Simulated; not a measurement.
The numbers below are computed, except where a source is named.
Q: Coherent X-ray form factor from a spherical all-electron density. Code: a radial shooting solver on a logarithmic mesh with Libxc functionals. Model: Dirac Kohn-Sham, PBE, spin-unpolarised, spherical densities, point nucleus.

sin(theta)/lambda (1/angstrom)  f0 (electrons)
0.05                                    93.098
0.1                                     90.555
0.15                                    86.789
0.2                                     82.327
0.25                                    77.649
0.3                                     73.098
0.4                                     65.015
0.5                                     58.417
0.6                                     52.978
0.8                                     44.391
1                                       37.894
1.25                                    31.644
1.5                                     26.636
2                                       19.335

The species is in the configuration that NIST lists as its ground one. Which atom or ion scatters so?

A: The berkelium ion Bk3+, [Rn] 5f8. Extrapolating in s^2 from the first two rows gives f0(0) = 93.9, near the electron count 94; among species with that count, the fall with angle is slower the higher Z, and the table is that of Z = 97; from so few rows the species is fixed only to a neighbour or two.

Cost: the run behind this took 0.31 s of wall time on one thread of Arm Neoverse N1. The host was shared with other jobs, which can slow a run.
